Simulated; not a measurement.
Results of a calculation; reference values are marked as such.
Kinetic energies: the exact non-interacting value of the Kohn-Sham orbitals and orbital-free approximations, as 100 (|E| - |E exact|)/|E exact|, negative where the magnitude is too small. Species: Po+ [Hg] 6p3; Cu+ [Ar] 3d10. Level of theory: non-relativistic Kohn-Sham, r2SCAN, spin-polarised, spherical densities, point nucleus; meta-GGA in the generalised Kohn-Sham scheme (a radial shooting solver on a logarithmic mesh with Libxc functionals). Every spin shell is full or empty, so the densities are truly spherical. Functionals are evaluated on that one density, not self-consistently.

| functional | Po+ | Cu+ |
|---|---|---|
| exact (hartree) | 20676.0 | 1639.05 |
| Thomas-Fermi | -4.53 | -6.43 |
| von Weizsacker | -65.16 | -50.03 |
| TF + vW | +30.31 | +43.54 |
| TF + vW/9 | -0.66 | -0.88 |
| TF + vW/5 | +2.44 | +3.56 |
| LC94 | +0.04 | -0.12 |
| Perdew 92 | -0.65 | -0.87 |
| Thakkar | -0.77 | -0.55 |
| Pearson | -0.80 | -1.33 |
| PG1 | +12.19 | +18.79 |
| DePristo-Kress | -0.18 | -0.20 |
| Ernzerhof | -0.45 | -0.48 |

Time and hardware: of two timed runs behind this, the shorter took 0.25 s of wall time and the longer 0.41 s, on one thread (processor not recorded).
